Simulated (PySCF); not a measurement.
Molecule: SMILES O=C(O)[C@@H]1CC=NC1, C5H7NO2.

Geometry (Å), atoms numbered from 1 in this order:
```xyz
15

O     1.7682   -0.6612   -1.2790
C     1.4596   -0.5707   -0.1212
O     2.3606   -0.6062    0.8698
C     0.0641   -0.3767    0.4104
C    -1.0141   -0.7053   -0.6293
C    -1.7855    0.5804   -0.7044
N    -1.3511    1.5349   -0.0118
C    -0.1777    1.1430    0.7130
H     3.2572   -0.6991    0.5101
H    -0.0393   -0.9568    1.3277
H    -1.6491   -1.5434   -0.3442
H    -0.5612   -0.9271   -1.5992
H    -2.6605    0.6970   -1.3230
H    -0.3316    1.3308    1.7767
H     0.6560    1.7684    0.3823
```

Frames of a GFN2-xTB Langevin trajectory at 300 K; GIAO PBE0/pcSseg-1 shieldings in PySCF 2.14.0 with density-fitted response routines, gas phase, non-relativistic; equivalent atoms averaged within each frame.

References, each an isolated molecule treated in the same way: ¹⁷O (σ = 336.08 ppm) against H2O; TMS for ¹³C (σ = 186.93 ppm) and ¹H (σ = 31.72 ppm); ¹⁵N (σ = 267.73 ppm) against NH3. The references are static minima.

How do the shifts (ppm) fluctuate along the trajectory?

Results:


```tsv
time (fs)	O1	O3	C2	C6	C8	C5	C4	N7	H13	H9
250	417.9	205.6	176.3	167.7	71.7	47.4	44.6	378.8	7.66	6.47
425	442.2	202.1	179.2	177.3	81.7	44.7	49.2	398.6	8.18	5.86
625	415.8	209.0	181.5	182.2	76.6	60.7	48.5	411.0	7.40	6.05
800	415.9	225.2	181.3	176.7	72.1	45.3	46.5	405.2	7.43	6.36
1000	431.8	228.0	187.2	168.7	77.7	49.0	39.8	409.2	8.61	6.09
mean of frames	424.7	214.0	181.1	174.5	75.9	49.4	45.7	400.6	7.86	6.16
standard deviation	11.8	11.8	4.0	6.2	4.2	6.5	3.7	13.1	0.53	0.25
```

5 frames give an uncertainty of the mean of about the standard deviation over 2.2 at best, since frames this close in time may not be independent; classical motion lacks zero-point vibration, and the reference would need the same averaging.

Timing: 5 timed runs behind this (PBE0/pcSseg-1 NMR shielding; inputs of 15 atoms) took 33 to 34 s of wall time each (median 34 s), on one thread of Arm Neoverse N1. The hosts were shared with other jobs, which can slow a run.
